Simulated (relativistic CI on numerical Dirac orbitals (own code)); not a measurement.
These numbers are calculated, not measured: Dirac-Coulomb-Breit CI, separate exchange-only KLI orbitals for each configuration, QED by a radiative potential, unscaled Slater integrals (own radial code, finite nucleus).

The strongest absorption lines from the ground level of an ion, among the configurations computed and to levels below about 985 eV (vacuum wavelength in Å, gf): 12.732 (0.45), 25.023 (4), 25.393 (0.98), 26.722 (1.3), 38.087 (4), 41.230 (1.1), 42.457 (1.7), 43.983 (0.72).

**Question.** Which ion is it?
A. At XLIX
B. Bk LXI
C. Ac LIII
D. Tl XLV

**Answer.** C. Ac LIII has 37 electrons and the ground level 4s2 4p6 4d 2D_3/2; the strongest line goes to 4s2 4p5 4d2 2D°_3/2. The pattern of lines fixes the number of electrons, and along that sequence the line energies rise steadily with the charge (about as its square where n changes within one kind of shell, about linearly where n is kept but much faster in heavy ions where fine structure, which grows about as Z⁴, sets the gap, and irregularly where shells cross), which fixes Z. Configurations outside the model, such as inner-shell arrays, can give stronger lines. At this charge energies of transitions that change n are usually good to better than 1 %, and those within a shell (Δn = 0) to a few per cent.

LS names give the leading component of a level, which can be under half, so a name can repeat, a term be missing and a line seem to break the LS rules.

Timing: the run behind this took 2.6 s on one thread of Arm Neoverse N1. The host was shared with other jobs.
